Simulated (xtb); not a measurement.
Intended: O2Si, charge -1, doublet, geometry from GFN2-xTB (a state made from the parent by changing its charge; the spin is typed, not shown lowest), GFN2-xTB in xtb.

The xtb input:
```
$ xtb mol.xyz --gfn 2 --chrg -1 --uhf 1 --json

# file mol.xyz
3
O    -1.38660487    0.36377234   -0.18425808
Si   -0.02557603   -0.27268081    0.19968976
O     1.43136292    0.11341908   -0.16519900
```

The log (banner, timings and long lists left out):

```
########################################################################
[ERROR] Program stopped due to fatal error
-2- reading geometry input 'mol.xyz' failed
-1- Error: Atom number missmatch in xyz file
 --> mol.xyz:1:1
  |
1 | 3
  | ^ found 2 atoms in input
  |
########################################################################
```

**Question.** Diagnose this run.

**Answer.** The XYZ file lacks its comment line. The program stops before any SCF cycle: `-1- Error: Atom number missmatch in xyz file`. Mend: add the second line.
```diff
 3
+
```
The mended run converges to -10.09608 Eh.
